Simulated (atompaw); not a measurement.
# Pa: one change to a PAW (atompaw) potential, before and after

atompaw 4.2.0.5 input, output lines left out:

```
Pa 91
GGA-PBE scalarrelativistic loggrid 2001 logderivrange -4 5 226
7 7 6 5 0 0
7 0 1
7 1 1
6 2 1
5 3 2
0 0 0
c
c
c
c
c
c
v
c
c
c
c
v
v
c
c
c
v
c
v
3
3.00 2.40 2.85 2.80
y
0.5
n
n
y
0.4
n
y
0.2
n
custom polynom gramschmidtortho besselshape
4 0.5 troulliermartins
3.00
3.00
2.45
3.00
3.00
3.00
3.00
3.00
```

Change: local potential bessel scheme, radius 2.85 bohr.

Cutoffs: the cutoffs (Ry, on a coarse ladder) from which the occupation-weighted sum of valence levels, in a spherical-Bessel basis at the reference potential, stays within 10 and 1 mRy of its value at 400 Ry; they do not see the model core or the augmentation charge, which bear on the density cutoff.

Problem. What does the change do?

Solution. The potential gets neither clearly harder nor softer (12 Ry and 21 Ry → 12 Ry and 21 Ry); both files keep a bound ghost (s); the range in which the p phases agree widens (upper end 1.1 → at the end of the scan); the range in which the d phases agree widens (upper end 3.3 → at the end of the scan).

| quantity | base | changed |
| --- | --- | --- |
| cutoff, loose | 12 Ry | 12 Ry |
| cutoff, tight | 21 Ry | 21 Ry |
| bound ghosts | s | s |
| s: phases at 3.01 bohr within 0.05 rad from the reference energy up to (Ry; the scan ends near 5) | 3.8 | 4.4 |
| p: phases at 3.01 bohr within 0.05 rad from the reference energy up to (Ry; the scan ends near 5) | 1.1 | to the end of the scan |
| d: phases at 3.01 bohr within 0.05 rad from the reference energy up to (Ry; the scan ends near 5) | 3.3 | to the end of the scan |
| f: phases at 3.01 bohr within 0.05 rad from the reference energy up to (Ry; the scan ends near 5) | 1.4 | 1.3 |
| lowest overlap eigenvalue by channel | s 0.40, p 0.69, d 0.93, f 0.96 | s 0.41, p 0.69, d 0.97, f 0.98 |

 A true bound ghost makes a file unfit for plane-wave use even where its test errors are small: the radial tests pick states by their node count and pass the ghost by. The cutoffs see the waves, projectors and local potential, not the compensation charge or the core.

Time and hardware: of two timed runs behind this, the shorter took 19 s of wall time and the longer 23 s, on one thread (processor not recorded).
